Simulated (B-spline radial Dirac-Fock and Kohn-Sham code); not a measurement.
**Am³⁺: scattering cross sections and density moments**

System: Am³⁺ in the configuration 1s2 2s2 2p6 3s2 3p6 3d10 4s2 4p6 4d10 4f14 5s2 5p6 5d10 5f5 6s2 6p6 7s1 (an excited configuration).

Input file task.json (cfg lists n, l and occupation; rrms is the nuclear radius in fm):

```json
{"items": [{
  "Z": 95,
  "q": 3,
  "cfg": [[1, 0, 2], [2, 0, 2], [2, 1, 6], [3, 0, 2], [3, 1, 6], [3, 2, 10], [4, 0, 2], [4, 1, 6], [4, 2, 10], [4, 3, 14], [5, 0, 2], [5, 1, 6], [5, 2, 10], [5, 3, 5], [6, 0, 2], [6, 1, 6], [7, 0, 1]],
  "A": 243,
  "rrms": 5.9048,
  "do": ["scatter"],
  "s": [0.0, 0.05, 0.1, 0.15, 0.2, 0.25, 0.3, 0.35, 0.4, 0.45, 0.5, 0.6, 0.7, 0.8, 0.9, 1.0, 1.1, 1.2, 1.4, 1.6, 1.8, 2.0, 2.5, 3.0, 3.5, 4.0, 5.0, 6.0],
  "pz": [0, 0.1, 0.2, 0.3, 0.4, 0.5, 0.6, 0.8, 1.0, 1.2, 1.4, 1.6, 1.8, 2.0, 2.5, 3.0, 4.0, 5.0, 7.0, 10.0, 15.0, 20.0, 30.0, 40.0, 60.0, 100.0],
  "hv_scatter": [5000, 10000, 17479.3, 20000, 100000, 200000, 500000, 1000000]
}]}
```

Launch: `python xray_run.py task.json out`

Level of theory: Dirac-Fock densities; an atomic code on a B-spline grid.

```
Sum of ⟨r⟩                          : 48.88 bohr
Sum of ⟨r²⟩                         : 57.96 bohr²
Sum of ⟨1/r⟩                        : 832.94 per bohr
Langevin diamagnetic susceptibility : -45.9 × 10⁻⁶ cm³/mol
Lamb shielding (α²/3)Σ⟨1/r⟩         : 14790 ppm
```

Coherent scattering is the Thomson cross section weighted by f₀², without anomalous dispersion; incoherent scattering is Klein-Nishina weighted by S. The Lamb formula is the non-relativistic shielding expression. Electron correlation is left out.

```
hν (keV)  coherent (b)  incoherent (b)  incoherent per electron (b)
       5          3722           8.717                       0.0947
      10          2320           15.95                        0.173
 17.4793          1342           23.26                        0.253
      20          1147           25.01                        0.272
     100         108.4           37.22                        0.405
     200         32.66           34.10                        0.371
     500         6.101           25.78                        0.280
    1000         1.619           19.18                        0.208
```

Incoherent scattering overtakes coherent scattering between 100 and 200 keV.

Values without a named source are computed, but for edge energies of neutral atoms, which are taken from tables.
